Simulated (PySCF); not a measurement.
CH$_{3}$NO$_{4}$Sn, singlet, at a GFN2-xTB geometry (such geometries of metal compounds can be far from the true shape) (all electrons, no relativity), with bond 9-6 at 1.8 times its length; CASSCF(10,9)/STO-3G run with PySCF.

The PySCF input:
```python
from pyscf import gto, scf, mcscf
import numpy

mol = gto.Mole()
mol.atom = '''
    O     3.64159518    0.52832974   -0.38458401
    C     2.51766888    0.27756606   -0.42642057
    N     1.37342733   -0.02867513   -0.56432638
    Sn   -0.48454775   -0.06611108    0.06057548
    O    -1.28138956    1.64062384   -0.02866584
    O    -0.54892460   -0.66928245    1.84598567
    O    -1.42500195   -1.23431665   -1.07374248
    H    -1.66474092    1.86578207   -0.87871142
    H    -0.88245304    0.55805119    3.01440705
    H    -1.18389018   -2.16030358   -1.00830955
'''
mol.basis = 'sto-3g'
mol.verbose = 4
mol.build()

mf = scf.RHF(mol)
mf.kernel()
mc = mcscf.CASSCF(mf, 9, 10)
mc.fix_spin_(ss=0.0)
mc.kernel()
occ = numpy.linalg.eigvalsh(mc.fcisolver.make_rdm1(mc.ci, mc.ncas, mc.nelecas))[::-1]
ss = mc.fcisolver.spin_square(mc.ci, mc.ncas, mc.nelecas)[0]
print('natural occupations', occ.round(4), ' <S^2>', round(ss, 4))
```

What the program printed (banner, timings and long lists left out):

```
PySCF version 2.14.0

[INPUT] verbose = 4
[INPUT] num. atoms = 10
[INPUT] num. electrons = 98
[INPUT] charge = 0
[INPUT] spin (= nelec alpha-beta = 2S) = 0
[INPUT] symmetry False subgroup None
[INPUT] Mole.unit = angstrom
[INPUT] Symbol           X                Y                Z      unit          X                Y                Z       unit  Magmom
[...]
nuclear repulsion = 743.44715009608
number of shells = 32
number of NR pGTOs = 180
number of NR cGTOs = 60
basis = sto-3g
ecp = {}

******** <class 'pyscf.scf.hf.RHF'> ********
method = RHF
initial guess = minao
damping factor = 0
level_shift factor = 0
DIIS = <class 'pyscf.scf.diis.CDIIS'>
diis_start_cycle = 1
diis_space = 8
diis_damp = 0
SCF conv_tol = 1e-09
SCF conv_tol_grad = None
SCF max_cycles = 50
direct_scf = True
direct_scf_tol = 1e-13
Set gradient conv threshold to 3.16228e-05
Initial guess from minao.
init E= -6335.51421305221
[...]
cycle= 1 E= -6350.90476268642  delta_E= -15.4  |g|= 0.989  |ddm|= 4.61
[...]
cycle= 2 E= -6351.21451579272  delta_E= -0.31  |g|= 0.651  |ddm|= 2.32
[...]
cycle= 3 E= -6351.36694558548  delta_E= -0.152  |g|= 0.117  |ddm|= 1.02
[...]
cycle= 4 E= -6351.37312285232  delta_E= -0.00618  |g|= 0.0402  |ddm|= 0.218
[...]
cycle= 5 E= -6351.37383308715  delta_E= -0.00071  |g|= 0.0107  |ddm|= 0.076
[...]
cycle= 6 E= -6351.37388767441  delta_E= -5.46e-05  |g|= 0.00441  |ddm|= 0.0223
[...]
cycle= 7 E= -6351.37389916876  delta_E= -1.15e-05  |g|= 0.00192  |ddm|= 0.00916
[...]
cycle= 8 E= -6351.37390274284  delta_E= -3.57e-06  |g|= 0.000778  |ddm|= 0.00585
[...]
cycle= 9 E= -6351.37390391378  delta_E= -1.17e-06  |g|= 0.000378  |ddm|= 0.00392
[...]
cycle= 10 E= -6351.37390424544  delta_E= -3.32e-07  |g|= 0.000129  |ddm|= 0.00241
[...]
cycle= 11 E= -6351.37390428286  delta_E= -3.74e-08  |g|= 2.62e-05  |ddm|= 0.000924
[...]
cycle= 12 E= -6351.37390428396  delta_E= -1.1e-09  |g|= 1.05e-05  |ddm|= 0.000129
[...]
cycle= 13 E= -6351.37390428418  delta_E= -2.13e-10  |g|= 4.5e-06  |ddm|= 5.18e-05
[...]
Extra cycle  E= -6351.37390428422  delta_E= -4.18e-11  |g|= 3e-06  |ddm|= 1.14e-05
converged SCF energy = -6351.37390428422

******** <class 'pyscf.mcscf.mc1step.CASSCF'> ********
CAS (5e+5e, 9o), ncore = 44, nvir = 7
max_cycle_macro = 50
max_cycle_micro = 4
conv_tol = 1e-07
conv_tol_grad = None
orbital rotation max_stepsize = 0.02
orbital rotation threshold for CI restart = 0.01
augmented hessian ah_max_cycle = 30
augmented hessian ah_conv_tol = 1e-12
augmented hessian ah_linear dependence = 1e-14
augmented hessian ah_level shift = 1e-08
augmented hessian ah_start_tol = 2.5
augmented hessian ah_start_cycle = 3
augmented hessian ah_grad_trust_region = 3
kf_trust_region = 3
kf_interval = 4
ci_response_space = 4
ci_grad_trust_region = 3
with_dep4 0
natorb = False
canonicalization = True
sorting_mo_energy = False
ao2mo_level = 2
internal_rotation = False
******** <class 'pyscf.fci.addons.SpinPenaltyFCISolver'> ********
max. cycles = 50
conv_tol = 1e-08
davidson only = True
linear dependence = 1e-12
level shift = 0.001
max iter space = 12
nroots = 1
pspace_size = 400
spin = None
CASCI E = -6351.48276230501  S^2 = 0.0000000
Set conv_tol_grad to 0.000316228
macro iter   1 ( 21 JK    4 micro), CASSCF E = -6351.54611082103  dE = -6.33485160e-02  S^2 = 0.0000000
               |grad[o]|=0.107  |grad[c]|=0.0486  |ddm|=0.108  |maxRot[o]|=0.309
macro iter   2 ( 21 JK    4 micro), CASSCF E = -6351.56071253294  dE = -1.46017119e-02  S^2 = 0.0000000
               |grad[o]|=0.0506  |grad[c]|=0.0354  |ddm|=0.0407  |maxRot[o]|=0.271
macro iter   3 ( 21 JK    4 micro), CASSCF E = -6351.56959499584  dE = -8.88246290e-03  S^2 = 0.0000000
               |grad[o]|=0.0266  |grad[c]|=0.0226  |ddm|=0.0221  |maxRot[o]|=0.253
macro iter   4 ( 21 JK    4 micro), CASSCF E = -6351.57372376566  dE = -4.12876982e-03  S^2 = 0.0000000
               |grad[o]|=0.0194  |grad[c]|=0.0054  |ddm|=0.0222  |maxRot[o]|=0.279
macro iter   5 ( 21 JK    4 micro), CASSCF E = -6351.57506059595  dE = -1.33683029e-03  S^2 = 0.0000000
               |grad[o]|=0.0117  |grad[c]|=0.00527  |ddm|=0.0132  |maxRot[o]|=0.235
macro iter   6 ( 21 JK    4 micro), CASSCF E = -6351.57568654469  dE = -6.25948741e-04  S^2 = 0.0000000
               |grad[o]|=0.00852  |grad[c]|=0.00239  |ddm|=0.00463  |maxRot[o]|=0.0749
macro iter   7 ( 12 JK    3 micro), CASSCF E = -6351.57597023439  dE = -2.83689701e-04  S^2 = 0.0000000
               |grad[o]|=0.00462  |grad[c]|=0.00727  |ddm|=0.002  |maxRot[o]|=0.128
macro iter   8 ( 12 JK    3 micro), CASSCF E = -6351.57620072543  dE = -2.30491037e-04  S^2 = 0.0000000
               |grad[o]|=0.00379  |grad[c]|=0.0296  |ddm|=0.00312  |maxRot[o]|=0.125
macro iter   9 ( 21 JK    4 micro), CASSCF E = -6351.57643689688  dE = -2.36171451e-04  S^2 = 0.0000000
               |grad[o]|=0.00299  |grad[c]|=0.0652  |ddm|=0.00209  |maxRot[o]|=0.313
macro iter  10 ( 12 JK    3 micro), CASSCF E = -6351.57654668650  dE = -1.09789620e-04  S^2 = 0.0000000
               |grad[o]|=0.00377  |grad[c]|=0.0172  |ddm|=0.00294  |maxRot[o]|=0.144
macro iter  11 ( 17 JK    4 micro), CASSCF E = -6351.57656399152  dE = -1.73050148e-05  S^2 = 0.0000000
               |grad[o]|=0.0023  |grad[c]|=0.00482  |ddm|=0.000968  |maxRot[o]|=0.0938
macro iter  12 (  7 JK    2 micro), CASSCF E = -6351.57665319860  dE = -8.92070848e-05  S^2 = 0.0000000
               |grad[o]|=0.00126  |grad[c]|=0.00386  |ddm|=0.00126  |maxRot[o]|=0.0632
macro iter  13 (  6 JK    2 micro), CASSCF E = -6351.57669041820  dE = -3.72195973e-05  S^2 = 0.0000000
               |grad[o]|=0.000895  |grad[c]|=0.00246  |ddm|=0.000819  |maxRot[o]|=0.0499
macro iter  14 ( 19 JK    4 micro), CASSCF E = -6351.57669597465  dE = -5.55644965e-06  S^2 = 0.0000000
               |grad[o]|=0.000694  |grad[c]|=0.00161  |ddm|=0.00126  |maxRot[o]|=0.0638
macro iter  15 ( 12 JK    3 micro), CASSCF E = -6351.57669141873  dE =  4.55592181e-06  S^2 = 0.0000000
[...]
macro iter  22 (  6 JK    2 micro), CASSCF E = -6351.57683105773  dE = -3.90247678e-05  S^2 = 0.0000000
               |grad[o]|=0.000853  |grad[c]|=0.0015  |ddm|=0.00087  |maxRot[o]|=0.0446
macro iter  23 (  7 JK    2 micro), CASSCF E = -6351.57692182506  dE = -9.07673302e-05  S^2 = 0.0000000
               |grad[o]|=0.0007  |grad[c]|=0.00174  |ddm|=0.00104  |maxRot[o]|=0.0661
macro iter  24 (  7 JK    2 micro), CASSCF E = -6351.57708243336  dE = -1.60608303e-04  S^2 = 0.0000000
               |grad[o]|=0.000836  |grad[c]|=0.00292  |ddm|=0.00126  |maxRot[o]|=0.0679
macro iter  25 (  7 JK    2 micro), CASSCF E = -6351.57735604207  dE = -2.73608712e-04  S^2 = 0.0000000
               |grad[o]|=0.00123  |grad[c]|=0.00479  |ddm|=0.00153  |maxRot[o]|=0.0689
macro iter  26 ( 12 JK    3 micro), CASSCF E = -6351.57864995255  dE = -1.29391048e-03  S^2 = 0.0000000
               |grad[o]|=0.00189  |grad[c]|=0.0328  |ddm|=0.00642  |maxRot[o]|=0.146
macro iter  27 ( 21 JK    4 micro), CASSCF E = -6351.57892107740  dE = -2.71124850e-04  S^2 = 0.0000000
               |grad[o]|=0.00459  |grad[c]|=0.026  |ddm|=0.00352  |maxRot[o]|=0.0356
macro iter  28 ( 21 JK    4 micro), CASSCF E = -6351.57899162000  dE = -7.05425982e-05  S^2 = 0.0000000
               |grad[o]|=0.00491  |grad[c]|=0.0255  |ddm|=0.00348  |maxRot[o]|=0.0366
macro iter  29 ( 21 JK    4 micro), CASSCF E = -6351.57933045311  dE = -3.38833112e-04  S^2 = 0.0000000
               |grad[o]|=0.00502  |grad[c]|=0.0276  |ddm|=0.00409  |maxRot[o]|=0.0641
macro iter  30 ( 21 JK    4 micro), CASSCF E = -6351.57931449890  dE =  1.59542087e-05  S^2 = 0.0000000
               |grad[o]|=0.00564  |grad[c]|=0.0258  |ddm|=0.004  |maxRot[o]|=0.0884
macro iter  31 ( 21 JK    4 micro), CASSCF E = -6351.58052567657  dE = -1.21117767e-03  S^2 = 0.0000000
               |grad[o]|=0.00563  |grad[c]|=0.00538  |ddm|=0.00293  |maxRot[o]|=0.0686
macro iter  32 ( 12 JK    3 micro), CASSCF E = -6351.58253138434  dE = -2.00570777e-03  S^2 = 0.0000000
               |grad[o]|=0.00703  |grad[c]|=0.0098  |ddm|=0.00516  |maxRot[o]|=0.0789
macro iter  33 ( 21 JK    4 micro), CASSCF E = -6351.58328065532  dE = -7.49270977e-04  S^2 = 0.0000000
               |grad[o]|=0.00851  |grad[c]|=0.0171  |ddm|=0.00526  |maxRot[o]|=0.0521
macro iter  34 ( 21 JK    4 micro), CASSCF E = -6351.58388145224  dE = -6.00796922e-04  S^2 = 0.0000000
               |grad[o]|=0.00878  |grad[c]|=0.0182  |ddm|=0.00586  |maxRot[o]|=0.0457
macro iter  35 ( 21 JK    4 micro), CASSCF E = -6351.58421605349  dE = -3.34601255e-04  S^2 = 0.0000000
               |grad[o]|=0.00896  |grad[c]|=0.0184  |ddm|=0.00593  |maxRot[o]|=0.034
macro iter  36 ( 21 JK    4 micro), CASSCF E = -6351.58462166280  dE = -4.05609307e-04  S^2 = 0.0000000
               |grad[o]|=0.009  |grad[c]|=0.018  |ddm|=0.00598  |maxRot[o]|=0.0416
macro iter  37 ( 21 JK    4 micro), CASSCF E = -6351.58460021951  dE =  2.14432885e-05  S^2 = 0.0000000
               |grad[o]|=0.00907  |grad[c]|=0.0178  |ddm|=0.00566  |maxRot[o]|=0.0628
macro iter  38 ( 21 JK    4 micro), CASSCF E = -6351.58610947385  dE = -1.50925434e-03  S^2 = 0.0000000
               |grad[o]|=0.00906  |grad[c]|=0.0046  |ddm|=0.00472  |maxRot[o]|=0.0676
macro iter  39 ( 12 JK    3 micro), CASSCF E = -6351.58783389617  dE = -1.72442232e-03  S^2 = 0.0000000
               |grad[o]|=0.00836  |grad[c]|=0.00257  |ddm|=0.00507  |maxRot[o]|=0.0812
macro iter  40 ( 20 JK    4 micro), CASSCF E = -6351.58813266841  dE = -2.98772236e-04  S^2 = 0.0000000
               |grad[o]|=0.00583  |grad[c]|=0.00671  |ddm|=0.00276  |maxRot[o]|=0.0512
macro iter  41 ( 21 JK    4 micro), CASSCF E = -6351.58814351912  dE = -1.08507065e-05  S^2 = 0.0000000
               |grad[o]|=0.0053  |grad[c]|=0.00721  |ddm|=0.0022  |maxRot[o]|=0.0443
macro iter  42 ( 21 JK    4 micro), CASSCF E = -6351.58807475621  dE =  6.87629026e-05  S^2 = 0.0000000
               |grad[o]|=0.00536  |grad[c]|=0.00773  |ddm|=0.0024  |maxRot[o]|=0.0461
macro iter  43 ( 19 JK    4 micro), CASSCF E = -6351.58871160782  dE = -6.36851611e-04  S^2 = 0.0000000
               |grad[o]|=0.00566  |grad[c]|=0.00358  |ddm|=0.00215  |maxRot[o]|=0.0671
macro iter  44 ( 18 JK    4 micro), CASSCF E = -6351.58886715582  dE = -1.55547998e-04  S^2 = 0.0000000
               |grad[o]|=0.00316  |grad[c]|=0.00389  |ddm|=0.0026  |maxRot[o]|=0.0481
macro iter  45 ( 15 JK    4 micro), CASSCF E = -6351.58897891598  dE = -1.11760160e-04  S^2 = 0.0000000
               |grad[o]|=0.00228  |grad[c]|=0.00274  |ddm|=0.00226  |maxRot[o]|=0.0333
macro iter  46 ( 18 JK    4 micro), CASSCF E = -6351.58901338982  dE = -3.44738410e-05  S^2 = 0.0000000
               |grad[o]|=0.00118  |grad[c]|=0.00217  |ddm|=0.00206  |maxRot[o]|=0.0383
macro iter  47 ( 17 JK    4 micro), CASSCF E = -6351.58902596123  dE = -1.25714032e-05  S^2 = 0.0000000
               |grad[o]|=0.000687  |grad[c]|=0.00155  |ddm|=0.00128  |maxRot[o]|=0.0246
macro iter  48 ( 16 JK    4 micro), CASSCF E = -6351.58903680142  dE = -1.08401900e-05  S^2 = 0.0000000
               |grad[o]|=0.000563  |grad[c]|=0.00103  |ddm|=0.00169  |maxRot[o]|=0.0175
macro iter  49 (  7 JK    2 micro), CASSCF E = -6351.58904013349  dE = -3.33207026e-06  S^2 = 0.0000000
               |grad[o]|=0.000204  |grad[c]|=0.000898  |ddm|=0.000705  |maxRot[o]|=0.00894
macro iter  50 (  3 JK    1 micro), CASSCF E = -6351.58904144704  dE = -1.31355318e-06  S^2 = 0.0000000
               |grad[o]|=0.000151  |grad[c]|=0.000868  |ddm|=0.00033  |maxRot[o]|=0.00413
1-step CASSCF not converged,  50 macro (812 JK 173 micro) steps
CASSCF canonicalization
Density matrix diagonal elements [1.97414458 1.96445403 1.68102789 1.94299118 1.93837923 0.31923071
 0.0570639  0.0615725  0.06113599]
CASSCF energy = -6351.58904144704
CASCI E = -6351.58904144704  E(CI) = -16.9885437796411  S^2 = 0.0000000
natural occupations [1.981  1.9695 1.9436 1.9406 1.6721 0.3285 0.0747 0.0595 0.0306]  <S^2> 0.0
```

The run did not converge; its last values are not results.
